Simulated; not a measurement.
Reactions of C$_{2}$H$_{3}$BF$_{2}$, SMILES `C=CB(F)F`.

Gas-phase electronic energies from the program, PBE0-D4/def2-TZVP geometries. CBS: MP2 limit from def2 TZ/QZ plus the TZ coupled-cluster correction, frozen cores. This one scheme is used for every species. Functionals use def2-TZVPP. B3LYP here is the variant with VWN-RPA as its local correlation; programs differ in this. For Br outer-core shells are correlated without core-valence functions, which leaves a few kJ/mol of doubt a bond. Scalar relativity is left out up to krypton. One conformer a species, not always the lowest.

```
                                               reaction  MP2/CBS(def2) (kJ/mol)  B3LYP-D4 (kJ/mol)  CCSD(T)/CBS(def2) (kJ/mol)
                `C=CB(F)F` + HBr → `FB(F)Br` + ethylene                     -44                -37                         -39
`C=CB(F)F` + `F[Si](F)(F)S` → `C=CS[Si](F)(F)F` + `FBF`                      57                 61                          63
        `C=CB(F)F` + H–F → boron trifluoride + ethylene                    -109               -116                        -111
              `C=CB(F)F` + CH₃OH → `COB(F)F` + ethylene                    -108               -110                        -108
```

Largest T1 diagnostic: 0.013, for `FBF`.

Wall-clock times of runs on species here: PBE0-D4/def2-TZVP vibrational analysis (10 runs), 1.2 s to 2.3 min each. They ran on 2 to 4 threads of various AMD EPYC, Arm Neoverse and Intel Xeon processors (where recorded). Some shared hosts; development build.
